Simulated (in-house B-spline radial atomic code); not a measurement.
# The astatine ion At¹¹⁺: [Ne] 3s2 (3p1/2)1 (3p3/2)4 3d10 4s2 4p6 4d10 4f14 5s2 5p6 5d7 (with a hole in an inner shell)

Level of theory: Dirac-Hartree-Fock, average of the jj configuration, Fermi nucleus of rms radius 5.53912 fm; calculated with an all-electron radial atomic-structure program (B-spline basis).

Screening seen three ways: the hydrogenic charge with the same mean radius, Z_r = [3n² - l(l+1)]/(2<r>), the one with the same energy, Z_e = n√(-2ε), and Slater's rules. Values are occupation-weighted means over j. An effective charge above Z reflects the relativistic contraction of the inner shells.

| shell | electrons | ε (eV) | <r> (bohr) | Z_r | Z_e | Slater |
| --- | --- | --- | --- | --- | --- | --- |
| 1s | 2 | -96708 | 0.01529 | 98.13 | 84.31 | 84.70 |
| 2s | 2 | -17916 | 0.06351 | 94.47 | 72.58 | 80.85 |
| 2p | 6 | -15475 | 0.05817 | 85.96 | 67.45 | 80.85 |
| 3s | 2 | -4614.1 | 0.1646 | 82.02 | 55.25 | 74.10 |
| 3p | 5 | -3830.1 | 0.1687 | 74.08 | 50.33 | 74.10 |
| 3d | 10 | -3127.6 | 0.1521 | 69.05 | 45.48 | 64.85 |
| 4s | 2 | -1281 | 0.36 | 66.66 | 38.81 | 58.10 |
| 4p | 6 | -1038 | 0.3817 | 60.26 | 34.94 | 58.10 |
| 4d | 10 | -742.43 | 0.3994 | 52.58 | 29.55 | 46.85 |
| 4f | 14 | -427.98 | 0.4033 | 44.63 | 22.43 | 35.45 |
| 5s | 2 | -394.33 | 0.7715 | 48.61 | 26.92 | 28.35 |
| 5p | 6 | -316.61 | 0.8506 | 42.91 | 24.12 | 28.35 |
| 5d | 7 | -220.93 | 0.9891 | 34.88 | 20.15 | 15.90 |

The least bound orbital is 5d5/2 at -218.9 eV, and it is also the most diffuse (<r> = 0.9985 bohr). The part-filled 3p shell lies below the filled 5p shell in orbital energy.

For the 1s electron the small component carries 10.6 % of the norm, the zero-frequency Breit interaction raises the level by 383.9 eV, self-energy by 256 eV, and vacuum polarisation lowers it by 57.19 eV.

Cost: the calculation behind this took 1.3 s on one thread (processor not recorded).
